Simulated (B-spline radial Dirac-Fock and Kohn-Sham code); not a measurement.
Widths and yields of inner-shell holes in Cm⁺

System: curium as Cm⁺, configuration [Rn] 5f6 7s2 7p1 (not the ground configuration).

These are calculated numbers from a radial atomic solver; the model is one-electron (LDA, Dirac) transition rates at Dirac-Fock energies.

Partial widths are in eV. Coster-Kronig decay leaves a hole in the same principal shell; its rates are the weakest part of the model, often 1.5 to 2.5 times too large and more for N holes. Holes without an open Auger channel, or with an unreliable SCF state, are not listed.

| hole | radiative | Auger | Coster-Kronig | total | fluorescence yield | lifetime (fs) |
| --- | --- | --- | --- | --- | --- | --- |
| K (1s) | 108 | 2.22 | 0 | 110 | 0.980 | 0.00599 |
| L1 (2s) | 3.06 | 2.31 | 11.5 | 16.9 | 0.181 | 0.0390 |
| L2 (2p1/2) | 5.24 | 3.14 | 2.53 | 10.9 | 0.480 | 0.0603 |
| L3 (2p3/2) | 4.37 | 4.81 | 0 | 9.18 | 0.476 | 0.0717 |
| M1 (3s) | 0.151 | 1.76 | 18.1 | 20.1 | 0.00754 | 0.0328 |
| M2 (3p1/2) | 0.162 | 1.85 | 13.4 | 15.4 | 0.0105 | 0.0427 |
| M3 (3p3/2) | 0.182 | 2.67 | 8.61 | 11.5 | 0.0159 | 0.0574 |
| M4 (3d3/2) | 0.240 | 3.66 | 0.346 | 4.25 | 0.0565 | 0.155 |
| M5 (3d5/2) | 0.221 | 3.94 | 0 | 4.16 | 0.0531 | 0.158 |
| N1 (4s) | 0.00955 | 0.520 | 14.7 | 15.2 | 0.000627 | 0.0432 |
| N2 (4p1/2) | 0.0116 | 0.557 | 11.8 | 12.4 | 0.000937 | 0.0530 |
| N3 (4p3/2) | 0.00816 | 0.636 | 8.18 | 8.82 | 0.000925 | 0.0746 |
| N4 (4d3/2) | 0.00540 | 0.756 | 5.17 | 5.93 | 0.000911 | 0.111 |
| N5 (4d5/2) | 0.00414 | 0.865 | 5.60 | 6.47 | 0.000639 | 0.102 |
| N6 (4f5/2) | 0.000184 | 0.447 | 0 | 0.447 | 0.000412 | 1.47 |
| N7 (4f7/2) | 0.000165 | 0.524 | 0 | 0.524 | 0.000315 | 1.26 |
